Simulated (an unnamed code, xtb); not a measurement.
Two isomers of C5H7Cl3

Structure I is `Cl[C@@H]1C[C@@H](Cl)[C@@H](Cl)C1`, a singlet and structure II is `C[C@H](Cl)CC=C(Cl)Cl`, a singlet. Both are isolated molecules in the gas phase, relaxed with r2SCAN-D4/def2-SVP; the shapes shown needn't be the lowest conformers.

I (Å):

```xyz
15

C     1.4400    0.4222    0.1299
C     0.3450    0.2222   -0.9200
C    -0.8175    1.0027   -0.3207
C    -0.7994    0.5867    1.1523
C     0.7011    0.5991    1.4826
Cl    2.4013    1.9231   -0.2589
Cl   -2.3730    0.7799   -1.1631
Cl   -1.4808   -1.0799    1.3651
H     2.1783   -0.3896    0.1412
H     0.6374    0.5587   -1.9231
H     0.0673   -0.8442   -0.9654
H    -0.5928    2.0826   -0.3562
H    -1.4062    1.2396    1.7931
H     0.9545   -0.1932    2.2005
H     0.9792    1.5604    1.9392
```

II (Å):

```xyz
15

C     0.7917    2.2490    2.3930
C    -0.0887    1.4734    1.4353
C    -0.2127   -0.0045    1.8062
C    -1.0413   -0.8014    0.8530
C    -0.6022   -1.8071    0.0830
Cl   -1.7493    2.2345    1.4045
Cl   -1.6422   -2.6658   -1.0030
Cl    1.0401   -2.3757    0.0798
H     1.8128    1.8337    2.3784
H     0.8426    3.3094    2.1089
H     0.4021    2.1821    3.4205
H     0.2764    1.5680    0.4005
H    -0.6519   -0.0666    2.8192
H     0.8061   -0.4214    1.8649
H    -2.0967   -0.5304    0.7514
```

Quicker runs give these differences E(II) − E(I): GFN2-xTB +19.8 kcal/mol; HF/STO-3G +43.7 kcal/mol (at GFN2-xTB geometries); r2SCAN-D4/def2-SVP//GFN2-xTB +17.4 kcal/mol.

Problem. Estimate E(II) − E(I) at the level CCSD(T)/def2-SVP + ΔMP2/def2-TZVPP.

Solution. Calculated at CCSD(T)/def2-SVP + ΔMP2/def2-TZVPP: E(II) − E(I) = +17.5 kcal/mol, so structure I lies lower.

How the difference moves with the method:

```csv
level,geometry,E(II) − E(I) (kcal/mol),departure from the last row (kcal/mol),"job, with rough time for the two"
GFN2-xTB,GFN2-xTB,+19.8,+2.3,optimisation
HF/STO-3G,GFN2-xTB,+43.7,+26.2,"single point, 0.46 s"
r2SCAN-D4/def2-SVP//GFN2-xTB,GFN2-xTB,+17.4,−0.1,"single point, 4.1 s"
r2SCAN-D4/def2-SVP,r2SCAN-D4/def2-SVP,+17.5,+0.1,"optimisation, 77 s"
HF/def2-SVP,r2SCAN-D4/def2-SVP,+17.4,−0.1,part of the CCSD(T) run
MP2/def2-SVP,r2SCAN-D4/def2-SVP,+18.9,+1.4,part of the CCSD(T) run
CCSD(T)/def2-SVP,r2SCAN-D4/def2-SVP,+17.1,−0.4,single point
CCSD(T)/def2-SVP + ΔMP2/def2-TZVPP,r2SCAN-D4/def2-SVP,+17.5,,"single point, 92 s"
```

As drawn, II has 1 C=C in place of 2 C–C. Structure I has a 5-membered ring, II no ring.

The levels shown agree on the order. The largest departure from CCSD(T)/def2-SVP + ΔMP2/def2-TZVPP is that of HF/STO-3G, 26.2 kcal/mol. The last row adds to CCSD(T) the change of the MP2 difference between the two basis sets, here +0.4 kcal/mol.

With thermal terms from frequencies at re-optimised GFN2-xTB minima (ideal gas, soft modes damped towards free rotors, one conformer each, 298.15 K, 1 atm): the zero-point term adds −2.0 kcal/mol; ΔH is +16.5 and ΔG +14.1 kcal/mol.

The correlated steps freeze 20 core orbitals. Run with the unnamed code, xtb 6.7.1; the last row on 4 threads of Arm Neoverse V2 on a shared host.
